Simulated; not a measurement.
The numbers below are computed, except where a source is named.
Problem. Cm I, configuration [Rn] 5f8 6d1 7s1 (not the ground configuration). Level of theory: Dirac Kohn-Sham, PBEsol, spin-unpolarised, spherical densities, finite nucleus; open shells are shared between the two j in proportion to 2j + 1; Fermi nuclear charge, rms radius 5.8153 fm (a radial shooting solver on a logarithmic mesh with Libxc functionals). Some entries of the table are withheld. Estimate them.

| orbital | occ. | eigenvalue (eV) | <r> (bohr) |
|---|---|---|---|
| 1s1/2 | 2 | -128316.9 | 0.01281 |
| 2s1/2 | 2 | -24360.43 | 0.05292 |
| 2p1/2 | 2 | (1) | 0.04255 |
| 2p3/2 | 4 | (2) | 0.05334 |
| 3s1/2 | 2 | -6231.890 | 0.1380 |
| 3p1/2 | 2 | -5858.430 | 0.1292 |
| 3p3/2 | 4 | -4754.958 | 0.1486 |
| 3d3/2 | 4 | -4160.083 | (3) |
| 3d5/2 | 6 | -3941.641 | (4) |
| 4s1/2 | 2 | -1625.301 | 0.2988 |
| 4p1/2 | 2 | -1453.390 | 0.2962 |
| 4p3/2 | 4 | -1159.443 | 0.3338 |
| 4d3/2 | 4 | -885.2173 | 0.3287 |
| 4d5/2 | 6 | -831.9391 | 0.3398 |
| 4f5/2 | 6 | -470.7255 | (5) |
| 4f7/2 | 8 | -456.3396 | (6) |
| 5s1/2 | 2 | -366.2670 | 0.6142 |
| 5p1/2 | 2 | -297.0435 | 0.6352 |
| 5p3/2 | 4 | -223.7411 | 0.7153 |
| 5d3/2 | 4 | (7) | 0.7910 |
| 5d5/2 | 6 | (8) | 0.8190 |
| 6s1/2 | 2 | -51.8676 | 1.361 |
| 6p1/2 | 2 | -31.7092 | 1.525 |
| 6p3/2 | 4 | -20.3971 | 1.800 |
| 7s1/2 | 1 | -3.8509 | 4.073 |
| 5f5/2 | 3.42857 | -3.3911 | 1.283 |
| 5f7/2 | 4.57143 | -2.0935 | 1.349 |
| 6d3/2 | 0.4 | -1.2120 | 3.665 |
| 6d5/2 | 0.6 | -0.8328 | 4.169 |

Solution. 
(1) 2p1/2 eigenvalue (eV): -23557.22
(2) 2p3/2 eigenvalue (eV): -18820.57
(3) 3d3/2 <r> (bohr): 0.1278
(4) 3d5/2 <r> (bohr): 0.1334
(5) 4f5/2 <r> (bohr): 0.3250
(6) 4f7/2 <r> (bohr): 0.3304
(7) 5d3/2 eigenvalue (eV): -121.9404
(8) 5d5/2 eigenvalue (eV): -111.0208

Timing: the calculation behind this took 0.23 s of wall time on one thread (processor not recorded).
